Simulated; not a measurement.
`N[PH][Ga]([OH])[O][AlH2]`. The species carries charge 0 and has multiplicity 1.

```xyz
12

N    -1.828   -0.217   -1.236
P    -1.101    1.320   -1.367
Ga    0.769    1.166   -0.012
O     2.125    2.326   -0.008
O     0.918   -0.139    1.203
Al    0.403   -1.690    1.593
H    -2.745   -0.198   -0.821
H    -1.307   -1.032   -0.948
H    -0.345    1.158   -2.562
H     2.786    2.110    0.654
H    -0.404   -2.507    0.489
H     0.728   -2.296    3.015
```

Question: What are the harmonic wavenumbers in cm⁻¹ at PBE0-D4/def2-TZVP (finite differences of forces, unscaled)? (Best estimate.)

Answer: Computed: 54, 64, 69, 99, 130, 156, 177, 217, 295, 357, 374, 445, 471, 579, 621, 641, 696, 805, 830, 842, 921, 996, 1041, 1614, 1888, 1947, 2368, 3570, 3679, 3886.

Question: Is this a minimum?

Answer: Yes, all 30 modes are real.

Question: Give the ideal-gas thermochemistry at 298.15 K and 1 bar (rigid rotor, harmonic oscillator; point group C1, symmetry number 1).

Answer: Zero-point energy 178.4 kJ/mol; H(298) − E = 209.7 kJ/mol; entropy 440.7 J/(mol·K), of which translation 173.6, rotation 124.0, vibration 143.1; G(298) − E = 78.3 kJ/mol. Modes under 100 cm⁻¹ are hindered rotations or soft bends, so the harmonic entropy is rough.

Wall-clock times of runs on this molecule (12 atoms): PBE0-D4/def2-TZVP vibrational analysis, 74 s; PBE0-D4/def2-TZVP relaxation, 87 s. They ran on one NVIDIA H100 GPU, with 2 threads of AMD EPYC 7R13. The hosts and some GPUs were shared, so the times are rough. The program was a development build.
